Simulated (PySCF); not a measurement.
**What settings do to a single point of [Tl(BH4)2]+**

The sound run of [Tl(BH4)2]+ (singlet) uses PySCF 2.14.0, RKS TPSS, Tl def2-SVP with ECP60, B def2-SVP, H def2-SVP; non-relativistic Hamiltonian with scalar-relativistic core potentials where named; density fitting; no spin-orbit coupling, grid (50, 194), threshold 1e-8 Eh and 55 cycles, at the relaxed geometry:

```xyz
11

Tl    0.0000   -0.0001    0.6832
B     2.2689    0.0843    0.9959
H     3.1893   -0.1451   -0.0012
H     2.5423   -0.8490    1.7024
H     2.3850   -0.2086   -0.3345
H     2.5438    1.2274    1.2431
B    -2.2690   -0.0843    0.9959
H    -3.1898    0.1453   -0.0017
H    -2.5422    0.8489    1.7027
H    -2.3845    0.2086   -0.3346
H    -2.5438   -1.2273    1.2435
```

There Tl1 has a Mulliken charge of 0.55 e and the dipole about the centre of mass is 2.80 D. Each run below changes one thing and starts from free metal ions and neutral atoms unless it says otherwise; with 55 cycles, smearing, a level shift and second-order steps follow where DIIS fails, and their cycles count. Energy shifts count from the sound run.

```
                                          change    outcome  cycles  energy shift (eV)  largest force component (eV/Å)  charge on Tl1 (e)  dipole about the centre of mass (D)
            spin (2S) set to 12, limit 85 cycles  converged      12              47.15                            7.27              -0.19                                 4.89
                                  grid (40, 110)  converged       9             0.0671                            0.02               0.55                                 2.80
charge changed by +1, spin kept, limit 56 cycles    refused       –                  –                               –                  –                                    –
                          all coordinates × 1.12  converged       9               1.67                            2.38               0.65                                 2.79
```

Q: How does the run with this change end: start from a density of up to 30 smeared cycles (not counted)?

A: outcome converged, cycles 7, energy shift (eV) 0.0000, largest force component (eV/Å) 0.02, charge on Tl1 (e) 0.55, dipole about the centre of mass (D) 2.80.

Unsound on purpose, so not properties of the compound: spin (2S) set to 12, limit 85 cycles.

Forces carry noise of the integration grid, about 0.01 to 0.03 eV/Å.

On relaxing from the template, bonds within or between ligands changed, so the formula names the start rather than the bonding at the end. No frequency check is given that shows the relaxed geometry to be a minimum.

Timing: 6 of the runs behind this (PySCF; inputs of 11 atoms) needed 6.8 s to 3.9 min of wall time each (median 14 s), on 2 threads of Intel Xeon Platinum 8259CL (Skylake/Cascade Lake). The hosts were shared with other jobs.
